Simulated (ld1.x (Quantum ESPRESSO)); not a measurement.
**Reading a pseudo-wave (einsteinium (Es))**

Columns: radius, all-electron u(r) and pseudo u(r) of the 7s shell (level -4.01 eV) of einsteinium in the configuration [Xe] 4f14 5d10 6s2 5f11 6p6 6d0 7s2 7p0; PBE, scalar-relativistic, TM scheme, ld1.x (Quantum ESPRESSO) 7.5.

```tsv
r (bohr)	all-electron	pseudo
0.210	-0.1130	0.0160
0.420	0.1476	0.0331
0.630	0.0343	0.0523
0.840	-0.1926	0.0751
1.050	-0.2557	0.1029
1.260	-0.1812	0.1377
1.470	-0.0438	0.1814
1.680	0.1053	0.2353
1.890	0.2401	0.2994
2.100	0.3507	0.3698
2.310	0.4353	0.4387
2.520	0.4960	0.4961
2.730	0.5363	0.5363
2.940	0.5598	0.5598
3.150	0.5698	0.5698
3.360	0.5693	0.5693
3.570	0.5604	0.5604
3.780	0.5451	0.5451
3.990	0.5249	0.5249
4.200	0.5012	0.5012
4.410	0.4751	0.4751
4.620	0.4475	0.4475
4.830	0.4193	0.4193
5.040	0.3910	0.3910
5.250	0.3631	0.3631
5.460	0.3361	0.3361
```

Q: How many radial nodes do the two functions have?

A: The all-electron 7s function has n − l − 1 = 6 (the table is too coarse to show those close to the nucleus); the pseudo-wave has 0, since the states of the same l below it are removed with the core.

Q: At about which radius was the pseudo-wave matched?

A: 2.75 bohr. The columns agree to 0.0005 from 2.52 bohr on; several derivatives are matched, so the curves merge somewhat inside the radius.

Q: Is the pseudo-wave norm-conserving?

A: Yes: the TM scheme keeps the norm inside the radius equal to the all-electron one, which fixes the energy derivative of the logarithmic derivative at the level.

Cost: the run behind this took 2.7 s of wall time on one thread (processor not recorded).
